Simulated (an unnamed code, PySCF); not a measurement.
Gas-phase reaction R1 + R2 → P1, each structure at its B3LYP-D3(BJ)/def2-TZVP stationary point, reached from a drawn start (curvature not checked).
R1: H2O (SMILES O), charge 0, multiplicity 1.
P1, BH7O2Sn (SMILES B[O][SnH3].O) (charge 0, multiplicity 1, Z-matrix in Å and degrees):
```
O
B 1 1.3405
H 2 1.1999 1 118.11
H 2 1.2032 3 120.69 1 -179.88
Sn 1 2.0289 2 127.20 3 179.94
H 5 1.6972 1 106.07 2 -117.49
H 5 1.7004 6 116.15 1 116.98
H 5 1.7129 6 112.82 7 131.31
H 1 1.9530 2 139.46 3 4.02
O 9 0.9714 1 136.30 2 176.01
H 10 0.9622 9 105.99 1 121.81
```
R2: BH5OSn (SMILES B[O][SnH3]), charge 0, multiplicity 1.

P less R. No zero-point or thermal terms; no spin–orbit coupling. One arrangement of each flexible species, with no search for the lowest. No counterpoise correction.

Cores are frozen in the correlated methods. In cc and def2 sets filled d and f shells under p-block atoms count as core.

The values were computed with the unnamed code; PySCF for the D3/D4 terms. No computed number here is a measurement. Elements past Kr take the def2 small-core potentials, without spin–orbit coupling.

```csv
level,reaction energy (kcal/mol)
HF/def2-TZVPPD,-3.07
BLYP-D3(BJ)/def2-TZVPPD,-6.49
BHLYP-D3(BJ)/def2-TZVPPD,-7.10
BHLYP-D4/def2-TZVPPD,-6.97
B2PLYP-D4/def2-TZVPPD,-6.47
SCS-MP2/def2-SVPD,-7.77
SCS-MP2/def2-QZVPPD,-5.91
CCSD/def2-SVPD,-8.08
CCSD(T)/def2-TZVPPD,(withheld)
```

Q: Some entries are withheld; supply them.

A: 
- CCSD(T)/def2-TZVPPD, reaction energy (kcal/mol): -6.81
